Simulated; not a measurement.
CH6InNSi. The species carries charge 0 and has multiplicity 1. In takes the def2 core potential. The bonds changed during the relaxation, so this is another structure than the one it started from. All single points use the PBE0-D4/def2-TZVP geometry.

```xyz
10

Si   -0.843   -0.485    0.834
C     0.272   -0.460   -0.675
N     0.839    0.871   -0.781
In    1.314    2.334    0.655
H    -1.200   -1.851    1.307
H    -2.086    0.294    0.590
H    -0.105    0.209    1.942
H    -0.348   -0.722   -1.546
H     1.132    1.068   -1.731
H     1.025   -1.260   -0.595
```

**Question.** What is the dipole moment at PBE/def2-TZVPP? (Best estimate.)

**Answer.** Computed: 0.94 D, with components (0.49, -0.11, -0.79) D in this frame, pointing from negative to positive charge.

**Question.** And with r2SCAN, B3LYP, ωB97M-V? (Estimate.)

**Answer.** The calculation gave: r2SCAN 0.92 D, B3LYP 0.82 D, ωB97M-V 0.83 D.

**Question.** Give the Mulliken charges with PBE, r2SCAN, B3LYP in def2-TZVPP. (Best estimate.)

**Answer.** The calculation gave: 
| atom | PBE | r2SCAN | B3LYP |
| --- | --- | --- | --- |
| Si1 | 0.19 | 0.28 | 0.27 |
| C2 | -0.13 | -0.06 | -0.13 |
| N3 | -0.43 | -0.53 | -0.48 |
| In4 | 0.25 | 0.30 | 0.30 |
| H5 | -0.06 | -0.08 | -0.08 |
| H6 | -0.05 | -0.07 | -0.07 |
| H7 | -0.06 | -0.09 | -0.09 |
| H8 | 0.09 | 0.06 | 0.08 |
| H9 | 0.11 | 0.12 | 0.10 |
| H10 | 0.09 | 0.06 | 0.08 |

B3LYP here is the variant with VWN-RPA as its local correlation; programs differ in this.

Wall times of runs on this molecule (10 atoms): PBE0-D4/def2-TZVPP single point, 3.2 s; B97M-V/def2-TZVPP single point, 11 s; wB97M-V/def2-TZVPP single point, 13 s; PBE0-D4/def2-TZVP relaxation, 97 s; PBE0-D4/def2-TZVP vibrational analysis, 2.5 min. They ran on 4 threads of Arm Neoverse V1. The hosts were shared with other jobs. The program was a development build.
